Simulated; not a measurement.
# Molecular dynamics of C$_{2}$H$_{10}$OSi$_{2}$

Input file:

```yaml
crystal:
  periodic: [false, false, false]
  atoms:
    - { symbol: C, position_ang: [-2.171813, -0.736367, -0.944269] }
    - { symbol: C, position_ang: [-0.86573, -0.3317, -0.238504] }
    - { symbol: O, position_ang: [0.188304, -0.076989, -1.23895] }
    - { symbol: Si, position_ang: [1.902679, -0.197206, -0.357383] }
    - { symbol: Si, position_ang: [1.65588, 0.955131, 1.577062] }
    - { symbol: H, position_ang: [-2.033143, -1.67347, -1.506499] }
    - { symbol: H, position_ang: [-2.966692, -0.888411, -0.196247] }
    - { symbol: H, position_ang: [-2.491041, 0.051833, -1.644143] }
    - { symbol: H, position_ang: [-0.543753, -1.130044, 0.471437] }
    - { symbol: H, position_ang: [-1.012166, 0.600393, 0.354414] }
    - { symbol: H, position_ang: [0.881585, -1.122538, -1.225376] }
    - { symbol: H, position_ang: [2.563417, 0.818063, -1.193259] }
    - { symbol: H, position_ang: [1.111445, 2.294028, 1.42014] }
    - { symbol: H, position_ang: [0.80731, 0.277597, 2.539395] }
    - { symbol: H, position_ang: [2.951718, 1.108981, 2.211384] }
basis:
  gaussian: { orbitals: STO-3G }
hamiltonian:
  xc: lda
md:
  timestep: 0.5
  n_steps: 200
  ensemble: nve
  temperature: 300.0
  initial_velocities: maxwell_boltzmann
  seed: 7683
```

Run as:

```bash
$ dft run input.yaml --threads 1 --pin off --max-ram 2048MiB --backend cpu --events-out ev --progress --plain --runs-dir out
```

It starts at the highest image of a converged band. Of that band: Neighbouring images differ by up to 1.7 eV, so the band resolves the path poorly. A vibrational analysis at the climbing image gives one clearly imaginary mode, 696i cm⁻¹: a first-order saddle point.

Output, in part (one step line in 3, the closing report, with atoms numbered from 0):

```
md step     0: t =     0.00 fs  T =   300.0 K  F+E_penalty+E_count = -19698.53735397 eV  E_kin = 0.504114 eV  conserved = -19698.03323997 eV  (23 SCF iters)
md step     3: t =     1.50 fs  T =   229.7 K  F+E_penalty+E_count = -19698.41723177 eV  E_kin = 0.385907 eV  conserved = -19698.03132476 eV  (27 SCF iters)
md step     6: t =     3.00 fs  T =   147.5 K  F+E_penalty+E_count = -19698.27760216 eV  E_kin = 0.247927 eV  conserved = -19698.02967539 eV  (27 SCF iters)
md step     9: t =     4.50 fs  T =   168.2 K  F+E_penalty+E_count = -19698.31413647 eV  E_kin = 0.282650 eV  conserved = -19698.03148676 eV  (27 SCF iters)
md step    12: t =     6.00 fs  T =   175.7 K  F+E_penalty+E_count = -19698.32748890 eV  E_kin = 0.295245 eV  conserved = -19698.03224437 eV  (27 SCF iters)
md step    15: t =     7.50 fs  T =   124.2 K  F+E_penalty+E_count = -19698.23882043 eV  E_kin = 0.208746 eV  conserved = -19698.03007431 eV  (27 SCF iters)
md step    18: t =     9.00 fs  T =   145.0 K  F+E_penalty+E_count = -19698.27447503 eV  E_kin = 0.243718 eV  conserved = -19698.03075721 eV  (27 SCF iters)
md step    21: t =    10.50 fs  T =   204.8 K  F+E_penalty+E_count = -19698.37601093 eV  E_kin = 0.344210 eV  conserved = -19698.03180053 eV  (27 SCF iters)
md step    24: t =    12.00 fs  T =   226.6 K  F+E_penalty+E_count = -19698.41197274 eV  E_kin = 0.380760 eV  conserved = -19698.03121238 eV  (27 SCF iters)
md step    27: t =    13.50 fs  T =   240.0 K  F+E_penalty+E_count = -19698.43457696 eV  E_kin = 0.403328 eV  conserved = -19698.03124872 eV  (27 SCF iters)
md step    30: t =    15.00 fs  T =   250.5 K  F+E_penalty+E_count = -19698.45245346 eV  E_kin = 0.420940 eV  conserved = -19698.03151358 eV  (27 SCF iters)
md step    33: t =    16.50 fs  T =   246.0 K  F+E_penalty+E_count = -19698.44447645 eV  E_kin = 0.413351 eV  conserved = -19698.03112583 eV  (27 SCF iters)
md step    36: t =    18.00 fs  T =   259.6 K  F+E_penalty+E_count = -19698.46710968 eV  E_kin = 0.436220 eV  conserved = -19698.03088965 eV  (27 SCF iters)
md step    39: t =    19.50 fs  T =   296.0 K  F+E_penalty+E_count = -19698.52961685 eV  E_kin = 0.497354 eV  conserved = -19698.03226296 eV  (27 SCF iters)
md step    42: t =    21.00 fs  T =   271.4 K  F+E_penalty+E_count = -19698.48762192 eV  E_kin = 0.456031 eV  conserved = -19698.03159092 eV  (27 SCF iters)
md step    45: t =    22.50 fs  T =   225.1 K  F+E_penalty+E_count = -19698.40859265 eV  E_kin = 0.378290 eV  conserved = -19698.03030296 eV  (27 SCF iters)
md step    48: t =    24.00 fs  T =   243.7 K  F+E_penalty+E_count = -19698.44049754 eV  E_kin = 0.409505 eV  conserved = -19698.03099220 eV  (27 SCF iters)
md step    51: t =    25.50 fs  T =   275.1 K  F+E_penalty+E_count = -19698.49474004 eV  E_kin = 0.462286 eV  conserved = -19698.03245451 eV  (27 SCF iters)
md step    54: t =    27.00 fs  T =   227.8 K  F+E_penalty+E_count = -19698.41401259 eV  E_kin = 0.382777 eV  conserved = -19698.03123542 eV  (27 SCF iters)
md step    57: t =    28.50 fs  T =   189.2 K  F+E_penalty+E_count = -19698.34803991 eV  E_kin = 0.317916 eV  conserved = -19698.03012390 eV  (27 SCF iters)
md step    60: t =    30.00 fs  T =   229.3 K  F+E_penalty+E_count = -19698.41735383 eV  E_kin = 0.385341 eV  conserved = -19698.03201325 eV  (27 SCF iters)
md step    63: t =    31.50 fs  T =   229.5 K  F+E_penalty+E_count = -19698.41762084 eV  E_kin = 0.385628 eV  conserved = -19698.03199298 eV  (27 SCF iters)
md step    66: t =    33.00 fs  T =   178.7 K  F+E_penalty+E_count = -19698.33087761 eV  E_kin = 0.300352 eV  conserved = -19698.03052607 eV  (27 SCF iters)
md step    69: t =    34.50 fs  T =   173.7 K  F+E_penalty+E_count = -19698.32254342 eV  E_kin = 0.291885 eV  conserved = -19698.03065854 eV  (27 SCF iters)
md step    72: t =    36.00 fs  T =   209.0 K  F+E_penalty+E_count = -19698.38294126 eV  E_kin = 0.351274 eV  conserved = -19698.03166699 eV  (27 SCF iters)
md step    75: t =    37.50 fs  T =   222.1 K  F+E_penalty+E_count = -19698.40441558 eV  E_kin = 0.373194 eV  conserved = -19698.03122176 eV  (27 SCF iters)
md step    78: t =    39.00 fs  T =   235.3 K  F+E_penalty+E_count = -19698.42657540 eV  E_kin = 0.395325 eV  conserved = -19698.03125085 eV  (27 SCF iters)
md step    81: t =    40.50 fs  T =   250.7 K  F+E_penalty+E_count = -19698.45290389 eV  E_kin = 0.421269 eV  conserved = -19698.03163449 eV  (27 SCF iters)
md step    84: t =    42.00 fs  T =   247.0 K  F+E_penalty+E_count = -19698.44624787 eV  E_kin = 0.415112 eV  conserved = -19698.03113625 eV  (27 SCF iters)
md step    87: t =    43.50 fs  T =   252.6 K  F+E_penalty+E_count = -19698.45554432 eV  E_kin = 0.424418 eV  conserved = -19698.03112617 eV  (27 SCF iters)
md step    90: t =    45.00 fs  T =   266.9 K  F+E_penalty+E_count = -19698.48009329 eV  E_kin = 0.448489 eV  conserved = -19698.03160461 eV  (27 SCF iters)
md step    93: t =    46.50 fs  T =   258.3 K  F+E_penalty+E_count = -19698.46538462 eV  E_kin = 0.434001 eV  conserved = -19698.03138335 eV  (27 SCF iters)
md step    96: t =    48.00 fs  T =   246.0 K  F+E_penalty+E_count = -19698.44410762 eV  E_kin = 0.413418 eV  conserved = -19698.03068930 eV  (27 SCF iters)
md step    99: t =    49.50 fs  T =   276.4 K  F+E_penalty+E_count = -19698.49564796 eV  E_kin = 0.464411 eV  conserved = -19698.03123692 eV  (27 SCF iters)
md step   102: t =    51.00 fs  T =   308.6 K  F+E_penalty+E_count = -19698.55072196 eV  E_kin = 0.518545 eV  conserved = -19698.03217740 eV  (27 SCF iters)
md step   105: t =    52.50 fs  T =   281.4 K  F+E_penalty+E_count = -19698.50406111 eV  E_kin = 0.472824 eV  conserved = -19698.03123685 eV  (27 SCF iters)
md step   108: t =    54.00 fs  T =   255.6 K  F+E_penalty+E_count = -19698.45999311 eV  E_kin = 0.429503 eV  conserved = -19698.03049024 eV  (27 SCF iters)
md step   111: t =    55.50 fs  T =   280.3 K  F+E_penalty+E_count = -19698.50263485 eV  E_kin = 0.471005 eV  conserved = -19698.03163013 eV  (27 SCF iters)
md step   114: t =    57.00 fs  T =   280.9 K  F+E_penalty+E_count = -19698.50412703 eV  E_kin = 0.471974 eV  conserved = -19698.03215265 eV  (27 SCF iters)
md step   117: t =    58.50 fs  T =   221.0 K  F+E_penalty+E_count = -19698.40244898 eV  E_kin = 0.371422 eV  conserved = -19698.03102688 eV  (27 SCF iters)
md step   120: t =    60.00 fs  T =   179.7 K  F+E_penalty+E_count = -19698.33248589 eV  E_kin = 0.301962 eV  conserved = -19698.03052395 eV  (27 SCF iters)
md step   123: t =    61.50 fs  T =   189.1 K  F+E_penalty+E_count = -19698.34934162 eV  E_kin = 0.317707 eV  conserved = -19698.03163466 eV  (28 SCF iters)
md step   126: t =    63.00 fs  T =   178.9 K  F+E_penalty+E_count = -19698.33210110 eV  E_kin = 0.300587 eV  conserved = -19698.03151393 eV  (27 SCF iters)
md step   129: t =    64.50 fs  T =   150.5 K  F+E_penalty+E_count = -19698.28371140 eV  E_kin = 0.252947 eV  conserved = -19698.03076395 eV  (27 SCF iters)
md step   132: t =    66.00 fs  T =   161.0 K  F+E_penalty+E_count = -19698.30112219 eV  E_kin = 0.270487 eV  conserved = -19698.03063533 eV  (27 SCF iters)
md step   135: t =    67.50 fs  T =   218.7 K  F+E_penalty+E_count = -19698.39899454 eV  E_kin = 0.367432 eV  conserved = -19698.03156238 eV  (27 SCF iters)
md step   138: t =    69.00 fs  T =   265.5 K  F+E_penalty+E_count = -19698.47759629 eV  E_kin = 0.446073 eV  conserved = -19698.03152330 eV  (27 SCF iters)
md step   141: t =    70.50 fs  T =   294.6 K  F+E_penalty+E_count = -19698.52650115 eV  E_kin = 0.494980 eV  conserved = -19698.03152095 eV  (27 SCF iters)
md step   144: t =    72.00 fs  T =   300.6 K  F+E_penalty+E_count = -19698.53693648 eV  E_kin = 0.505193 eV  conserved = -19698.03174387 eV  (27 SCF iters)
md step   147: t =    73.50 fs  T =   276.2 K  F+E_penalty+E_count = -19698.49492371 eV  E_kin = 0.464153 eV  conserved = -19698.03077057 eV  (27 SCF iters)
md step   150: t =    75.00 fs  T =   283.4 K  F+E_penalty+E_count = -19698.50714358 eV  E_kin = 0.476170 eV  conserved = -19698.03097408 eV  (26 SCF iters)
md step   153: t =    76.50 fs  T =   308.3 K  F+E_penalty+E_count = -19698.55028892 eV  E_kin = 0.518063 eV  conserved = -19698.03222637 eV  (27 SCF iters)
md step   156: t =    78.00 fs  T =   270.7 K  F+E_penalty+E_count = -19698.48653286 eV  E_kin = 0.454890 eV  conserved = -19698.03164258 eV  (26 SCF iters)
md step   159: t =    79.50 fs  T =   220.1 K  F+E_penalty+E_count = -19698.39981794 eV  E_kin = 0.369909 eV  conserved = -19698.02990893 eV  (27 SCF iters)
md step   162: t =    81.00 fs  T =   257.6 K  F+E_penalty+E_count = -19698.46478124 eV  E_kin = 0.432933 eV  conserved = -19698.03184799 eV  (27 SCF iters)
md step   165: t =    82.50 fs  T =   263.3 K  F+E_penalty+E_count = -19698.47490833 eV  E_kin = 0.442461 eV  conserved = -19698.03244780 eV  (27 SCF iters)
md step   168: t =    84.00 fs  T =   189.5 K  F+E_penalty+E_count = -19698.34894446 eV  E_kin = 0.318478 eV  conserved = -19698.03046599 eV  (27 SCF iters)
md step   171: t =    85.50 fs  T =   165.2 K  F+E_penalty+E_count = -19698.30783264 eV  E_kin = 0.277533 eV  conserved = -19698.03029916 eV  (27 SCF iters)
md step   174: t =    87.00 fs  T =   206.9 K  F+E_penalty+E_count = -19698.37940094 eV  E_kin = 0.347636 eV  conserved = -19698.03176464 eV  (27 SCF iters)
md step   177: t =    88.50 fs  T =   218.3 K  F+E_penalty+E_count = -19698.39853336 eV  E_kin = 0.366808 eV  conserved = -19698.03172572 eV  (27 SCF iters)
md step   180: t =    90.00 fs  T =   203.2 K  F+E_penalty+E_count = -19698.37233301 eV  E_kin = 0.341520 eV  conserved = -19698.03081325 eV  (27 SCF iters)
md step   183: t =    91.50 fs  T =   219.5 K  F+E_penalty+E_count = -19698.40032137 eV  E_kin = 0.368840 eV  conserved = -19698.03148112 eV  (27 SCF iters)
md step   186: t =    93.00 fs  T =   232.7 K  F+E_penalty+E_count = -19698.42231380 eV  E_kin = 0.390941 eV  conserved = -19698.03137291 eV  (27 SCF iters)
md step   189: t =    94.50 fs  T =   239.7 K  F+E_penalty+E_count = -19698.43391304 eV  E_kin = 0.402826 eV  conserved = -19698.03108721 eV  (27 SCF iters)
md step   192: t =    96.00 fs  T =   255.9 K  F+E_penalty+E_count = -19698.46142590 eV  E_kin = 0.430027 eV  conserved = -19698.03139915 eV  (27 SCF iters)
md step   195: t =    97.50 fs  T =   259.0 K  F+E_penalty+E_count = -19698.46679392 eV  E_kin = 0.435277 eV  conserved = -19698.03151670 eV  (27 SCF iters)
md step   198: t =    99.00 fs  T =   246.3 K  F+E_penalty+E_count = -19698.44467600 eV  E_kin = 0.413810 eV  conserved = -19698.03086634 eV  (27 SCF iters)
md step   200: t =   100.00 fs  T =   252.6 K  F+E_penalty+E_count = -19698.45529940 eV  E_kin = 0.424449 eV  conserved = -19698.03085081 eV  (23 SCF iters)
Total energy: -19698.45532542 eV, -723.9048811165 hartree
Atom 0 at    -2.072390    -0.622954    -1.006947 Å, force    -0.623289     1.086474     0.976091 eV/Å
Atom 1 at    -0.820519    -0.568711    -0.146158 Å, force    -1.211548     1.310395    -0.169567 eV/Å
Atom 2 at     0.207770     0.128273    -0.902246 Å, force     0.604797     0.528453    -1.016309 eV/Å
Atom 3 at     1.981023    -0.388655    -0.380513 Å, force     0.209491     1.586835     0.650137 eV/Å
Atom 4 at     1.535666     1.035099     1.433472 Å, force     1.627247    -0.464958     0.601316 eV/Å
Atom 5 at    -1.901591    -1.244792    -1.861399 Å, force    -0.078857    -1.026415    -0.994306 eV/Å
Atom 6 at    -2.957035    -0.928957    -0.428966 Å, force     0.119061    -0.503435    -0.011357 eV/Å
Atom 7 at    -2.316581     0.387304    -1.359032 Å, force     0.129812     0.283816    -0.133756 eV/Å
Atom 8 at    -0.458178    -1.527868     0.155419 Å, force     0.600784    -1.875124     0.447068 eV/Å
Atom 9 at    -0.960329     0.042410     0.761242 Å, force    -0.088984     0.166689     0.322383 eV/Å
Atom 10 at     0.047076    -0.146530    -1.877784 Å, force    -0.045877    -0.105361     0.027980 eV/Å
Atom 11 at     2.442822     0.915523    -1.041204 Å, force    -0.123261    -0.801321    -0.060716 eV/Å
Atom 12 at     0.581469     2.122401     1.279375 Å, force     0.051694     0.070901    -0.184005 eV/Å
Atom 13 at     1.092009     0.391545     2.663847 Å, force    -0.127040    -0.036537    -0.077800 eV/Å
Atom 14 at     2.833221     1.646300     1.887221 Å, force    -1.044032    -0.220412    -0.377158 eV/Å
Dipole moment:    -0.987289    -0.358038    -0.648974 e Å
```

The run went to its last step. The conserved energy stayed within 0.24 meV per atom of its start (net change 0.16 meV per atom), so the integration is sound. A run of 0.1 ps of so small a system gives no equilibrium averages. The orbitals stay closed-shell, which can raise the energy where a bond breaks towards radicals; this wasn't checked here. Limits of this set-up: minimal basis.

The step under study would form O3–H11 and break Si4–H11. These pairs go: O3–H11 1.25 → 1.03 Å, Si4–H11 1.63 → 2.46 Å. In the last frame they stand as after the step (other bonds may differ from the relaxed reactants and products). It ends as one piece, C2H10OSi2. Pairs count as bonded within 1.25 times the sum of covalent radii (0.12 Å more for H–H).

Last frame:

```xyz
15
Properties=species:S:1:pos:R:3
C -2.072 -0.623 -1.007
C -0.821 -0.569 -0.146
O 0.208 0.128 -0.902
Si 1.981 -0.389 -0.381
Si 1.536 1.035 1.433
H -1.902 -1.245 -1.861
H -2.957 -0.929 -0.429
H -2.317 0.387 -1.359
H -0.458 -1.528 0.155
H -0.960 0.042 0.761
H 0.047 -0.146 -1.878
H 2.443 0.915 -1.041
H 0.582 2.122 1.279
H 1.092 0.392 2.664
H 2.833 1.646 1.887
```

The run took 6.5 min on 1 thread of Arm Neoverse V2, with other jobs on the host, peak memory 0.098 GiB.
